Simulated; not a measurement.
Values are calculated unless marked as measured or tabulated.
All-electron atom: Pm4+ in [Xe] 4f2.5 6p0.5 (fractional occupations, a model configuration).

Code: a radial shooting solver on a logarithmic mesh with Libxc functionals. Model: scalar-relativistic Kohn-Sham, B86b exchange with PBE correlation, spin-polarised, spherical densities, point nucleus; open shells are filled with parallel spins first (spin-orbit coupling, left out, can overturn this in heavy ions).

Energy parts (eV):
| part | energy |
|---|---|
| total | -272604.94 |
| kinetic | 290801.65 |
| electron-nucleus | -659581.68 |
| Hartree | 102364.63 |
| exchange-correlation | -6189.54 |

Orbitals (lengths in bohr, moments of r in powers of bohr; r(max) is where P^2 peaks; r(90%) holds 90 % of the orbital's charge):
orbital,occ.,eigenvalue (eV),r(max),r(90%),<1/r>,<r>
1s up,1,-45086.43,0.01479,0.0418,67.44,0.02318
1s down,1,-45086.43,0.01479,0.0418,67.44,0.02318
2s up,1,-7380.252,0.08379,0.153,15.59,0.09896
2s down,1,-7380.235,0.08379,0.153,15.59,0.09896
2p up,3,-6596.359,0.06762,0.142,14.67,0.08711
2p down,3,-6596.344,0.06762,0.142,14.67,0.08711
3s up,1,-1658.612,0.2386,0.382,5.694,0.2606
3s down,1,-1657.674,0.2386,0.382,5.696,0.2605
3p up,3,-1412.533,0.2339,0.387,5.373,0.2589
3p down,3,-1411.599,0.2338,0.387,5.375,0.2587
3d up,5,-1075.203,0.1919,0.369,5.098,0.2364
3d down,5,-1074.481,0.1919,0.368,5.100,0.2362
4s up,1,-378.2035,0.5508,0.846,2.400,0.5898
4s down,1,-375.8422,0.5507,0.846,2.400,0.5898
4p up,3,-296.9316,0.5743,0.904,2.215,0.6230
4p down,3,-294.5806,0.5741,0.904,2.215,0.6230
4d up,5,-182.0075,0.5986,1.01,1.954,0.6768
4d down,5,-179.6808,0.5984,1.01,1.953,0.6772
4f up,2.5,-57.8851,0.6083,1.39,1.490,0.8439
4f down,0,-55.7342,0.6091,1.41,1.481,0.8526
5s up,1,-89.6924,1.243,1.92,0.9861,1.350
5s down,1,-88.4807,1.249,1.93,0.9787,1.358
5p up,3,-67.7522,1.378,2.18,0.8640,1.520
5p down,3,-66.7977,1.386,2.19,0.8571,1.529
6p up,0.5,-26.6129,3.169,4.69,0.3868,3.339

The highest occupied level is 6p up at -26.613 eV. The configuration is held as typed, so some empty levels lie below it. The density falls to 0.001 e/bohr^3 at r = 3.82 bohr.

The run behind this took 0.26 s on one thread (processor not recorded).
